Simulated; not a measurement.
Program: an electronic-structure code.

A structure relaxed at PBE0-D4/def2-TZVP, charge 0, multiplicity 1:

```xyz
13

C    -1.342   -0.485   -0.505
N    -0.060   -0.002    0.022
Si    0.849   -1.055    1.021
Cl    1.700   -2.597   -0.053
Si    0.486    1.537   -0.502
Cl   -0.716    3.030    0.254
H    -2.080    0.321   -0.521
H    -1.742   -1.278    0.131
H    -1.237   -0.883   -1.518
H     1.944   -0.289    1.650
H    -0.049   -1.706    2.002
H     0.387    1.663   -1.974
H     1.862    1.744   -0.006
```

(1) Give its formula and SMILES.

(2) Point group (tolerance 0.08 Å, 0.16 Å for H)?

(3) Summarise the bond lengths by kind.

Results:

(1) CH7Cl2NSi2, `CN([SiH2]Cl)[SiH2]Cl`.

(2) C1.

(3) 1 × C–N 1.467 Å; 3 × C–H 1.093 to 1.094 Å; 2 × N–Si 1.713 to 1.716 Å; 2 × Cl–Si 2.060 to 2.063 Å; 4 × H–Si 1.477 to 1.480 Å.

Wall time of a run on this molecule (13 atoms): PBE0-D4/def2-TZVP relaxation, 63 s. It ran on one NVIDIA H100 GPU, with 2 threads of AMD EPYC 7R13. The host and GPU were shared with other jobs. The program was a development build.
